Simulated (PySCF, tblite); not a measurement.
Isomers of C3H12NSi2 (doublet state), one GFN2-xTB conformer each. Single-point energies are computed at B3LYP/pcH-1 (PySCF, gas phase, no added dispersion term), electronic only. GFN2-xTB treats the open shell by occupation alone, and not every SCF solution was tested for stability.

Question: Rank them by B3LYP/pcH-1 energy, lowest first (kcal/mol).
A. `[CH2:1][CH2:2][N:3]([CH3:4])[SiH2:5][SiH3:6]` (doublet state) with H–C1–C2–N3 -93° and 68°, C1–C2–N3–C4 70°, C2–N3–Si5–Si6 78°
B. `[CH3:1][CH2:2][N:3]([CH3:4])[SiH:5][SiH3:6]` (doublet state) with C1–C2–N3–C4 80°, C2–N3–Si5–Si6 107°
C. `[CH3:1][CH2:2][Si@@:3]([CH3:4])([NH2:5])[SiH2:6]` (doublet state) with C1–C2–Si3–C4 -177°, C2–Si3–N5–H -165° and 56°, C2–Si3–Si6–H 170° and -57°

Answer: C (0.0), B (28.7), A (48.8).

As drawn, the lowest has an N–H bond and an Si–C bond, which the highest lacks. GFN2-xTB itself gives, in the same order: 15.7, 0.0, 25.4. GFN2-xTB puts CCN(C)[SiH][SiH3] lowest instead; measured from each level's own lowest isomer, the values differ by up to 28.7 kcal/mol (CCN(C)[SiH][SiH3]: 0.0 against 28.7).

What happens when harmonic zero-point energies from GFN2-xTB frequencies are added?

```
                SMILES  ZPE (kcal/mol)  electronic (kcal/mol)  with ZPE (kcal/mol)
  CC[Si@@](C)(N)[SiH2]            89.6                    0.0                  0.0
     CCN(C)[SiH][SiH3]            87.9                   28.7                 27.0
[CH2]CN(C)[SiH2][SiH3]            84.0                   48.8                 43.2
```

The zero-point energies span 5.6 kcal/mol. The order is unchanged.

Wall time of the runs with 18 atoms in the input: PySCF (3 runs), 79 s to 3 min each. They ran on one thread of various AMD EPYC, Arm Neoverse and Intel Xeon processors. The times give a sense of scale. The hosts were shared with other jobs, which can slow a run.
